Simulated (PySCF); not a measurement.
Intended: Sn, triplet (all electrons, no relativity), R2SCAN/3-21G (PySCF).

The PySCF input:
```python
from pyscf import gto, scf, dft

mol = gto.M(
    atom='''
Sn    0.00000000    0.00000000    0.00000000
''',
    basis='3-21g',
    spin=2,
    verbose=5,
)

mf = dft.UKS(mol)
mf.xc = 'r2scan'
mf.disp = 'd3-bj'
mf.kernel()
```

Output, abridged:

```
diis_space = 8
diis_damp = 0
SCF conv_tol = 1e-09
SCF conv_tol_grad = None
SCF max_cycles = 50
direct_scf = True
direct_scf_tol = 1e-13
number electrons alpha = 26  beta = 24
XC library pyscf.dft.libxc version 7.1.2
    S. Lehtola, C. Steigemann, M. J. T. Oliveira, and M. A. L. Marques,  SoftwareX 7, 1–5 (2018)
XC functionals = r2scan
    J. W. Furness, A. D. Kaplan, J. Ning, J. P. Perdew, and J. Sun,  J. Phys. Chem. Lett. 11, 8208–8215 (2020)
    J. W. Furness, A. D. Kaplan, J. Ning, J. P. Perdew, and J. Sun,  J. Phys. Chem. Lett. 11, 9248–9248 (2020)
    J. W. Furness, A. D. Kaplan, J. Ning, J. P. Perdew, and J. Sun,  J. Phys. Chem. Lett. 11, 8208–8215 (2020)
    J. W. Furness, A. D. Kaplan, J. Ning, J. P. Perdew, and J. Sun,  J. Phys. Chem. Lett. 11, 9248–9248 (2020)
radial grids:
    Treutler-Ahlrichs [JCP 102, 346 (1995); DOI:10.1063/1.469408] (M4) radial grids

becke partition: Becke, JCP 88, 2547 (1988); DOI:10.1063/1.454033
pruning grids: <function nwchem_prune>
grids dens level: 3
symmetrized grids: False
atomic radii adjust function: <function treutler_atomic_radii_adjust>
small_rho_cutoff = 0
Set gradient conv threshold to 3.16228e-05
atom Sn rad-grids = 95, ang-grids = [ 50  50  50  50  50  50  50  50  50  50  50  50  50  50  50  50  50  50
  50  50  50  50  50  50  50  50  50  50  50  50  86  86  86  86  86  86
  86  86  86  86  86  86  86  86  86  86 350 350 350 350 350 350 350 350
 350 350 350 434 434 434 434 434 434 434 434 434 434 434 434 434 434 434
 434 434 434 434 434 434 434 434 350 350 350 350 350 350 350 350 350 350
 350 350 350 350 350]
tot_boxes 729, boxes in each direction [7 7 7]
Padding 2 grids
tot grids = 21960
nelec by numeric integration = [24.94600866 24.94600866]
E1 = -8253.766914356685  E2 = 2268.0457457896237  Ecoul = 2428.531053845671  Exc = -160.4853080560476
Traceback (most recent call last):
  File "input.py", line 15, in <module>
  File "<string>", line 2, in kernel
  File "site-packages/pyscf/scf/hf.py", line 2099, in scf
  File "site-packages/pyscf/scf/hf.py", line 133, in kernel
  File "site-packages/pyscf/scf/hf.py", line 311, in energy_tot
  File "site-packages/pyscf/scf/dispersion.py", line 256, in check_disp
ValueError: Unknown dispersion version d3-bj.
```

Question: Find the mistake and give the fix.

Answer: The dispersion key is misspelt. The program stops before any SCF cycle: `ValueError: Unknown dispersion version d3-bj.`. Mend: drop it, as the mended run does, or spell it d3bj.
```diff
 mf.xc = 'r2scan'
-mf.disp = 'd3-bj'
 mf.kernel()
```
The mended run converges to -5998.64842 Eh.
